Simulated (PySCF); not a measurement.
## Core-level binding energies of Ga(NCMe)H3

Species: Ga(NCMe)H3, C₂H₆GaN.
Cartesian coordinates in Å at the PBE0-D3(BJ)/def2-SVP level; atoms count from 1:
```xyz
10
C2H6GaN angstrom
Ga     0.0115   -0.0086   -2.4865
N      0.0258   -0.0017   -0.3466
C      0.0191   -0.0047    0.8050
C      0.0115   -0.0076    2.2521
H     -1.0236   -0.0624    2.6189
H      0.4794    0.9126    2.6296
H      0.5732   -0.8751    2.6267
H      1.5750   -0.0049   -2.7095
H     -0.7781    1.3426   -2.6999
H     -0.7692   -1.3671   -2.6856
```

Method used: PySCF 2.14.0, delta-SCF UKS SCAN, pcX-2 on the ionised atom, pcseg-1 elsewhere, spin-free X2C. Vertical ΔSCF values, vacuum level as zero.

Task: List the computed XPS lines with their assignment.

Result: 
```tsv
atom(s)	bonded to	level	binding energy (eV)	above the level's lowest (eV)	count
N2	C and Ga	N 1s	406.40	0.00	1
C4	C and 3 H	C 1s	293.45	+0.16	1
C3	N and C	C 1s	293.29	0.00	1
```

The 2 C 1s values lie within 0.16 eV of each other; Gaussian lines of 0.5 eV full width would blend them into one maximum.

Task: Give the binding energy of C 1s of C3 in hartree and in kJ/mol.

Result: 293.29 eV = 10.7782 Eh = 28298 kJ/mol.

Task: Which photon energy gives electrons from C 1s of C3 a kinetic energy of 100 eV, and what is their de Broglie wavelength?

Result: hν = 293.29 + 100 = 393.29 eV, recoil neglected; λ = 12.264 Å/√(E/eV) = 1.23 Å.

The unrestricted hole states depart most from a pure doublet (⟨S²⟩ = 0.75; over 0.85 named) for C 1s of C3 (0.87), which makes this value less certain. No level of gallium is listed. Isolated species at its PBE0-D3(BJ)/def2-SVP geometry, gas phase.

Time: 43 s wall, 38 s CPU; peak memory 0.49 GiB. Hardware: one thread, Intel Xeon at 2.50 GHz (x86_64), shared host with 64 logical CPUs at a one-minute load of 61.
